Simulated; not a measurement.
C2H6OSiZn, SMILES `O[SiH]1C[CH2][Zn]1`, 11 atoms. Total charge 0; spin multiplicity 1. For Zn the d shell is correlated and the shells below it are frozen. Scalar relativity is left out up to krypton. All runs use 4 threads of an AMD EPYC 7B13 on a shared host. Correlated methods freeze the cores.

Problem. How many basis functions does each run have, and how long does it take? RKS ωB97M-V/def2-QZVPP energy; RHF-CCSD(T) with 3s3p of Cu, Zn/def2-SVP energy; RKS CAM-B3LYP-D4/def2-TZVPP energy; RKS PBE0-D4/def2-TZVP relaxation (30 steps); RKS PBE0-D4/def2-TZVP frequencies; RKS SPW92 (LDA)/def2-TZVPP energy; RKS ωB97M-V/def2-SVP energy; RKS PBE0-D4/def2-QZVPP energy; RKS r2SCAN-D4/def2-TZVPP energy and forces; RKS HSE06 (plane-wave form)-D4/def2-TZVPP energy; RKS PBE0-D4/def2-SVP energy; RHF-CCSD(T) with 3s3p of Cu, Zn/def2-TZVPP energy. (Estimate.)

Solution. Computed: Other jobs shared the machine, so times are rough.

| level | job | functions | wall time | peak host memory (GiB) |
| --- | --- | --- | --- | --- |
| RKS PBE0-D4/def2-SVP | energy | 121 | 1.5 s | 0.3 |
| RKS SPW92 (LDA)/def2-TZVPP | energy | 283 | 1.8 s | 0.45 |
| RKS HSE06 (plane-wave form)-D4/def2-TZVPP | energy | 283 | 5.5 s | 1 |
| RKS ωB97M-V/def2-SVP | energy | 121 | 5.5 s | 0.44 |
| RKS CAM-B3LYP-D4/def2-TZVPP | energy | 283 | 5.5 s | 1.1 |
| RKS r2SCAN-D4/def2-TZVPP | energy and forces | 283 | 6 s | 0.49 |
| RHF-CCSD(T) with 3s3p of Cu, Zn/def2-SVP | energy | 121 | 8.5 s | 0.66 |
| RKS PBE0-D4/def2-QZVPP | energy | 521 | 11 s | 2.4 |
| RKS ωB97M-V/def2-QZVPP | energy | 521 | 23 s | 2.9 |
| RKS PBE0-D4/def2-TZVP | relaxation (30 steps) | 214 | 2.1 min | 0.75 |
| RKS PBE0-D4/def2-TZVP | frequencies | 214 | 3.3 min | 0.72 |
| RHF-CCSD(T) with 3s3p of Cu, Zn/def2-TZVPP | energy | 283 | 4.3 min | 8.1 |
